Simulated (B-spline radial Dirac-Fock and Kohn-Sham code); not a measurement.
# Cross section and asymmetry of the 6p1/2 subshell of Ra⁶⁺

System: radium as Ra⁶⁺, configuration [Xe] 4f14 5d10 6s2 6p2. The computed 6p1/2 threshold is 83.68 eV; without correlation, outer thresholds are uncertain by 1 to 2 eV. With an open shell the threshold is an average over the terms of the final ion.

Input file task.json (cfg lists n, l and occupation; rrms is the nuclear radius in fm):

```json
{"items": [{
  "Z": 88,
  "q": 6,
  "cfg": [[1, 0, 2], [2, 0, 2], [2, 1, 6], [3, 0, 2], [3, 1, 6], [3, 2, 10], [4, 0, 2], [4, 1, 6], [4, 2, 10], [4, 3, 14], [5, 0, 2], [5, 1, 6], [5, 2, 10], [6, 0, 2], [6, 1, 2]],
  "A": 226,
  "rrms": 5.7211,
  "do": ["binding", "quiet", "photo", "scan"],
  "hv": [51.0, 97.1, 342.0, 408.0, 801.0, 821.0, 829.0, 907.0, 1170.0, 2480.0, 2910.0, 3140.0, 3520.0, 4120.0, 4600.0, 7220.0, 7460.0, 9640.0, 9700.0, 9870.0, 15700.0, 19300.0, 40200.0, 103000.0]
}]}
```

Launch: `python xray_run.py task.json out`

The computed values come from a radial B-spline solver: a relativistic central-field model (Hartree-Slater potential of the initial state, Latter tail, multipole expansion of the photon field, Dirac-Fock thresholds). Interchannel coupling and autoionising resonances are not included, so magnitudes near threshold are approximate.

```tsv
kinetic energy (eV)	σ (Mb)	β
1.5	0.115	1.71
1.9	0.114	1.70
2.3	0.112	1.68
2.9	0.110	1.66
3.7	0.107	1.64
4.6	0.104	1.62
5.7	0.0997	1.59
7.2	0.0946	1.55
9.0	0.0882	1.50
11.2	0.0807	1.45
14.0	0.0729	1.40
17.5	0.0668	1.35
21.9	0.0622	1.29
27.4	0.0538	1.18
34.2	0.0453	1.08
42.8	0.0371	0.93
53.5	0.0297	0.78
66.9	0.0229	0.60
83.7	0.0172	0.41
104.7	0.0127	0.22
130.9	0.00927	0.07
163.6	0.00682	-0.01
204.6	0.00505	-0.01
255.8	0.00379	0.07
319.9	0.00294	0.23
400.0	0.00237	0.48
```

The cross section shows no minimum in this range. It is largest at the lowest energy, 0.115 Mb. β ranges from -0.01 (at 204.6 eV) to 1.71.

Run: 11 s of CPU time on 1 thread of Intel(R) Xeon(R) Platinum 8488C (shared host), peak memory 0.45 GiB.
